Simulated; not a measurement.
The numbers below are computed, except where a source is named.
Numerical settings for the neptunium ion Np+, [Rn] 5f4 6d1 7s1. Code: a radial shooting solver on a logarithmic mesh with Libxc functionals. Model: scalar-relativistic Kohn-Sham, SCAN, spin-polarised, spherical densities, finite nucleus; open shells are filled with parallel spins first (spin-orbit coupling, left out, can overturn this in heavy ions); meta-GGA in the generalised Kohn-Sham scheme; Fermi nuclear charge, rms radius 5.7436 fm. The defaults (mesh step 0.008 in ln r, mesh end at 40 bohr or more with all orbitals vanishing there, Anderson mixing 0.5 over 9 steps, residual threshold near 1e-9 with the energy settled to 1e-9 hartree or 1e-11 of itself, here a cap of 64 iterations) give E = -28752.520 hartree and 6d at -8.726 eV in 15 iterations. Run on one thread of a shared host, so times are rough (Arm Neoverse N1): 0.48 s of CPU time, 0.48 s wall, 15 iterations on 2398 mesh points. Changes against that run (0 stands for a change within the tolerance of the run):

setting                    iterations  converged  E (mhartree)  e(6d) (meV)  CPU (s)
mesh step in ln r 0.02             14        yes          +5.7       -0.648     0.21
mesh step in ln r 0.2               2         no      diverged            -     0.01
mesh step in ln r 0.12              2         no      diverged            -     0.01
residual threshold 1e-16           64         no             0      +0.0122        1
residual threshold 1e-13           40        yes             0      +0.0122     0.83
mixing 2.5                         19        yes      -0.00141      +0.0361      0.6
linear mixing, mixing 0.2          64         no      +0.00126      +0.0167      1.6
linear mixing, mixing 0.8          64         no        +0.173        +9.56      2.1
mixing history 3                   18        yes             0      +0.0125     0.54
iteration cap 3                     3         no          +236         -611     0.13

Settings that end as converged yet miss the energy by more than 1 mhartree: mesh step in ln r 0.02 (+0.0057 hartree). A mesh that ends early acts as a hard wall.
